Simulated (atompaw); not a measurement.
## Plane-wave convergence, PAW (atompaw) potential for Cu (Z = 29)

atompaw 4.2.0.5 input, output lines left out:

```
Cu 29
GGA-PBESOL loggrid 1500 logderivrange -4 5 226
4 4 3 0 0 0
4 0 0
4 1 0
3 2 9.5
0 0 0
c
c
c
v
c
c
v
v
2
2.65 2.60 2.35 1.60
y
0.3
n
y
-0.3
n
y
-0.25
n
custom rrkj gramschmidtortho besselshape
3 0 troulliermartins
1.75
1.75
2.65
2.65
1.40
1.40
```

The pseudo-atom Hamiltonian at the reference potential is diagonalised in spherical Bessel functions j_l(qr) that vanish at 20 bohr, with q² up to the cutoff. All-electron valence levels (Ry): 4s -1.2027, 4p -0.7639, 3d -1.5663.

Task: How do the lowest levels (Ry) of each channel move with the cutoff, and are there ghosts?

Result:

```json
{"cutoff (Ry)": "8", "s #1": "-1.2017", "s #2": "-0.3862", "p #1": "-0.7635", "d #1": "-0.4309", "f #1": "-0.1439", "Σ f·Δε (mRy)": "10786.5"}
{"cutoff (Ry)": "12", "s #1": "-1.2026", "s #2": "-0.8644", "p #1": "-0.7639", "d #1": "-0.5848", "f #1": "-0.1439", "Σ f·Δε (mRy)": "9324.0"}
{"cutoff (Ry)": "18", "s #1": "-1.6616", "s #2": "-1.2025", "p #1": "-0.7639", "d #1": "-1.0025", "f #1": "-0.1440", "Σ f·Δε (mRy)": "5356.0"}
{"cutoff (Ry)": "25", "s #1": "-1.7334", "s #2": "-1.2027", "p #1": "-0.7639", "d #1": "-1.3063", "f #1": "-0.1440", "Σ f·Δε (mRy)": "2469.8"}
{"cutoff (Ry)": "35", "s #1": "-1.7478", "s #2": "-1.2027", "p #1": "-0.7639", "d #1": "-1.5162", "f #1": "-0.1440", "Σ f·Δε (mRy)": "476.0"}
{"cutoff (Ry)": "40", "s #1": "-1.7586", "s #2": "-1.2027", "p #1": "-0.7639", "d #1": "-1.5495", "f #1": "-0.1440", "Σ f·Δε (mRy)": "159.7"}
{"cutoff (Ry)": "50", "s #1": "-1.7616", "s #2": "-1.2028", "p #1": "-0.7639", "d #1": "-1.5646", "f #1": "-0.1440", "Σ f·Δε (mRy)": "15.9"}
{"cutoff (Ry)": "60", "s #1": "-1.7623", "s #2": "-1.2028", "p #1": "-0.7639", "d #1": "-1.5654", "f #1": "-0.1440", "Σ f·Δε (mRy)": "7.9"}
{"cutoff (Ry)": "80", "s #1": "-1.7630", "s #2": "-1.2028", "p #1": "-0.7639", "d #1": "-1.5659", "f #1": "-0.1440", "Σ f·Δε (mRy)": "3.2"}
{"cutoff (Ry)": "100", "s #1": "-1.7633", "s #2": "-1.2028", "p #1": "-0.7639", "d #1": "-1.5662", "f #1": "-0.1440", "Σ f·Δε (mRy)": "0.9"}
{"cutoff (Ry)": "120", "s #1": "-1.7633", "s #2": "-1.2028", "p #1": "-0.7639", "d #1": "-1.5662", "f #1": "-0.1440", "Σ f·Δε (mRy)": "0.6"}
{"cutoff (Ry)": "400", "s #1": "-1.7634", "s #2": "-1.2028", "p #1": "-0.7639", "d #1": "-1.5663", "f #1": "-0.1440", "Σ f·Δε (mRy)": "0.0"}
```

Result: ghost state, extra bound levels that the all-electron valence spectrum of the same l lacks: s at -24.0 eV (a true bound ghost makes a file unfit for plane-wave use); 10 mRy is reached at 55 Ry and 1 mRy at 100 Ry.

Timing: the atompaw run behind this took 0.41 s of wall time on one thread (processor not recorded).
